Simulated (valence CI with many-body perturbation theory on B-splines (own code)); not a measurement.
## Nb26+: what the settings do

Computed by configuration interaction combined with many-body perturbation theory (CI+MBPT): five valence electrons over a frozen Dirac-Fock core [Ne], a basis of 6 s, 6 p, 5 d, 3 f, 1 g functions for each j, with the one-electron correlation potential Σ1 (screened to all orders), the two-electron term Σ2, the three-electron term Σ3, Breit, model QED; selected single and double excitations, second order for the rest, scaled by the run's own slope (own B-spline code, finite nucleus).

The last digits are not significant, and no measured levels were compared; by estimate large intervals hold to a few tenths of a per cent, small ones and those within an open d or f shell to about a per cent. Among the levels kept, up to 1200 cm⁻¹ of a level comes from second order outside the variational space, and about a tenth of that is noise between levels of different J, which matters for small intervals.

The reference run has the lowest level (3s^2 3p1/2^2 3p3/2) J=3/2 and an ionisation energy of 1356.76 eV. Its largest variational space holds 10000 state functions.

Levels are named by their leading jj configuration (3d3/2^4 stands for four electrons in 3d with j = 3/2), which in mixed levels can hold well under half, so a name can repeat and another be missing. Letters in brackets count levels of one name in rising energy.

Changed runs:
A. highest l in the core sums 6 → 3; screening of Σ1 on → off
B. orbitals per symmetry with explicit Σ2 and valence Breit (the others get mean screening factors) 5 → 3; scale of Σ1 1 → 0; scale of Σ2 1 → 0; three-electron term on → off
C. orbitals per symmetry with explicit Σ2 and valence Breit (the others get mean screening factors) 5 → 3
D. scale of Σ2 1 → -1 (bad on purpose)

Excitation energies of the reference run in cm⁻¹, and shifts in cm⁻¹:

```
                             Level  Reference       A      B        C      D
        (3s^2 3p1/2 3p3/2^2) J=3/2     139025    +8.4   -499     +6.8   -401
        (3s^2 3p1/2 3p3/2^2) J=5/2     180807    +6.3   -272     +6.2    -84
        (3s^2 3p1/2 3p3/2^2) J=1/2     236344    +4.5   +233      +20   +469
              (3s^2 3p3/2^3) J=3/2     372115     +18   -599      +22   -351
        (3s 3p1/2^2 3p3/2^2) J=5/2     682247    -158    -64      -21   -758
        (3s 3p1/2^2 3p3/2^2) J=3/2     762294    -357   +450      -14    +54
        (3s 3p1/2^2 3p3/2^2) J=1/2     782959    -175   +367     -7.0    -48
    (3s^2 3p1/2^2 3d3/2) J=3/2 [a]     843802    -780  +1277      -11   +856
    (3s^2 3p1/2^2 3d3/2) J=3/2 [b]     895968    -740  +2300     -6.3  +2458
          (3s 3p1/2 3p3/2^3) J=5/2     904440    -667  +1029      -10   +969
        (3s^2 3p1/2^2 3d5/2) J=5/2     923702    -990  +2651     -6.4  +2803
(3s^2 3p1/2 3p3/2 3d3/2) J=3/2 [a]     951603    -998  +1698     -9.4  +1866
            Ionisation energy (eV)    1356.76  +0.037  -0.44  +0.0093  +0.08
```

Timing: 5 timed runs behind this took 18 to 20 s of wall time each (median 18 s), on one thread of Arm Neoverse V2. The hosts were shared with other jobs, which can slow a run.
